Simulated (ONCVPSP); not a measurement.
**Scattering properties, ONCV potential for Ag**

- Element: Ag (Z = 47)
- Generator: ONCVPSP 4.0.1
- Type: optimised norm-conserving Vanderbilt (ONCV)
- Functional: PBE
- Relativity: non-relativistic
- Frozen core: [Ar] 3d10
- Valence charge: 19
- Reference configuration: 4s2 4p6 4d10 5s0.5 5p0.5
- Partial waves: 4s+5s: rc 1.40 bohr, ncon 4, nbas 7, qcut 9.8 1/bohr, 3 projectors, debl 3 Ha; 4p+5p: rc 1.75 bohr, ncon 4, nbas 7, qcut 9.6 1/bohr, 2 projectors; 4d: rc 1.80 bohr, ncon 3, nbas 7, qcut 10.3 1/bohr, 2 projectors, debl 2 Ha
- Local potential: polynomial inside 1.15 bohr (lpopt 5, dvloc0 1 Ha)
- Core correction: none

The phase is arctan(r·R′/R) of the radial function R(r), unwrapped; energies in Ha, scanned from -5 to 5 Ha. A pole is an energy at which the radial function vanishes at the test radius. The pseudo phase is shifted by a multiple of π to meet the all-electron one at the reference energy, and phase errors are pseudo minus all-electron; the curves can meet again beyond the range given. Levels narrower than the energy grid can be missing from the lists of poles.

For each channel, where are the poles, and over which energies does the pseudopotential scatter like the atom?

```json
{"channel": "s", "radius (bohr)": "1.42", "reference energy (Ha)": "-0.17", "poles, all-electron": "-2.38", "poles, pseudo": "-2.38", "unbroken range about the reference energy with phases within 0.05 rad": "the whole range", "phase error 1 Ha above the reference energy (rad)": "+0.000"}
{"channel": "p", "radius (bohr)": "1.77", "reference energy (Ha)": "-0.05", "poles, all-electron": "-1.83", "poles, pseudo": "-1.83", "unbroken range about the reference energy with phases within 0.05 rad": "the whole range", "phase error 1 Ha above the reference energy (rad)": "-0.000"}
{"channel": "d", "radius (bohr)": "1.83", "reference energy (Ha)": "-0.33", "poles, all-electron": "0.26", "poles, pseudo": "0.26", "unbroken range about the reference energy with phases within 0.05 rad": "the whole range", "phase error 1 Ha above the reference energy (rad)": "+0.000"}
```

Phases in the d channel:

| E (Ha) | all-electron | pseudo |
| --- | --- | --- |
| -4.96 | 1.357 | 1.357 |
| -4.72 | 1.350 | 1.350 |
| -4.48 | 1.342 | 1.342 |
| -4.24 | 1.333 | 1.333 |
| -4.00 | 1.324 | 1.324 |
| -3.76 | 1.313 | 1.313 |
| -3.52 | 1.301 | 1.301 |
| -3.28 | 1.287 | 1.287 |
| -3.04 | 1.270 | 1.271 |
| -2.80 | 1.251 | 1.251 |
| -2.56 | 1.227 | 1.227 |
| -2.32 | 1.197 | 1.198 |
| -2.08 | 1.159 | 1.159 |
| -1.84 | 1.106 | 1.106 |
| -1.60 | 1.030 | 1.030 |
| -1.36 | 0.907 | 0.907 |
| -1.12 | 0.683 | 0.684 |
| -0.88 | 0.219 | 0.220 |
| -0.64 | -0.535 | -0.535 |
| -0.40 | -1.080 | -1.080 |
| -0.16 | -1.347 | -1.347 |
| 0.08 | -1.494 | -1.494 |
| 0.32 | -1.592 | -1.592 |
| 0.56 | -1.667 | -1.667 |
| 0.80 | -1.733 | -1.733 |
| 1.04 | -1.799 | -1.799 |
| 1.28 | -1.871 | -1.871 |
| 1.52 | -1.958 | -1.958 |
| 1.76 | -2.074 | -2.074 |
| 2.00 | -2.243 | -2.243 |
| 2.24 | -2.508 | -2.507 |
| 2.48 | -2.917 | -2.916 |
| 2.72 | -3.413 | -3.411 |
| 2.96 | -3.816 | -3.813 |
| 3.20 | -4.073 | -4.071 |
| 3.44 | -4.234 | -4.232 |
| 3.68 | -4.340 | -4.338 |
| 3.92 | -4.415 | -4.413 |
| 4.16 | -4.471 | -4.469 |
| 4.40 | -4.514 | -4.512 |
| 4.64 | -4.549 | -4.546 |
| 4.88 | -4.577 | -4.575 |

The ONCVPSP run behind this needed 3.5 s of wall time on one thread (processor not recorded).
